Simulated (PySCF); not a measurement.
A PySCF script (with the pyscf-properties extension) for the NMR shieldings of SMILES CCB[S][GeH3], C2H9BGeS, on a GFN2-xTB geometry:

```python
import basis_set_exchange as bse
import numpy as np
from pyscf import gto, dft
from pyscf.prop import nmr

atoms = """
C    -1.728319   -0.706319    0.187220
C    -0.920981    0.134227   -0.814466
B    -0.383756    1.452302   -0.124014
S     1.263084    1.665571    0.468451
Ge    2.368631   -0.197926   -0.007601
H    -1.100185   -1.013329    1.022833
H    -2.123178   -1.599822   -0.291843
H    -2.560456   -0.128606    0.582979
H    -1.579022    0.380446   -1.651898
H    -0.117503   -0.496729   -1.216936
H    -1.098378    2.357510    0.076040
H     3.721898   -0.017166    0.605451
H     1.727874   -1.423210    0.579640
H     2.529611   -0.407421   -1.487803
"""
names = dict.fromkeys(["C", "B", "S", "Ge", "H"], "pcSseg-1")
basis = {el: gto.basis.parse(bse.get_basis(n, elements=[el], fmt="nwchem")) for el, n in names.items()}
mol = gto.M(atom=atoms, basis=basis, charge=0, verbose=0)
mf = dft.RKS(mol, xc="PBE0")
mf.grids.level = 2
mf.grids.alignment = dft.numint.BLKSIZE   # the property module wants whole blocks of grid points
mf.conv_tol = 1e-9
mf.kernel()

calc = nmr.RKS(mf)   # GIAO
C = mf.mo_coeff
Co = C[:, mf.mo_occ > 0]
resp = mf.gen_response(singlet=True, hermi=2)
def vind(x):   # induced exchange potential for any number of trial vectors
    d = np.einsum("pi,xij,qj->xpq", C, 2 * x.reshape(-1, C.shape[1], Co.shape[1]), Co, optimize=True)
    return np.einsum("xpq,pi,qj->xij", resp(d - d.transpose(0, 2, 1)), C, Co, optimize=True).ravel()
mo1, _ = nmr.rhf.solve_mo1(calc, with_cphf=vind)
sigma = calc.kernel(mo1)
for i, s in enumerate(sigma):   # ppm
    print("%2d %-2s %9.2f" % (i, mol.atom_pure_symbol(i), np.trace(s) / 3))
```

Q: Give the expected output.

A: 
```
 0 C     177.83
 1 C     161.26
 2 B      28.13
 3 S     536.20
 4 Ge   1534.21
 5 H      30.99
 6 H      30.40
 7 H      30.68
 8 H      29.99
 9 H      30.30
10 H      24.48
11 H      27.48
12 H      27.13
13 H      27.08
```

These numbers come from an equivalent density-fitted implementation of the same equations, which agrees with the script to about 0.01 ppm for H and up to a few tenths of a ppm for heavy atoms, so last digits may differ.

Relativistic effects, spin–orbit coupling among them, are left out; they matter for Ge and for the light atoms bonded to it.

Size and cost of the density-fitted run: 161 basis functions, 39 s wall time on 1 thread of an Arm Neoverse N1, shared host; peak memory 0.69 GiB.
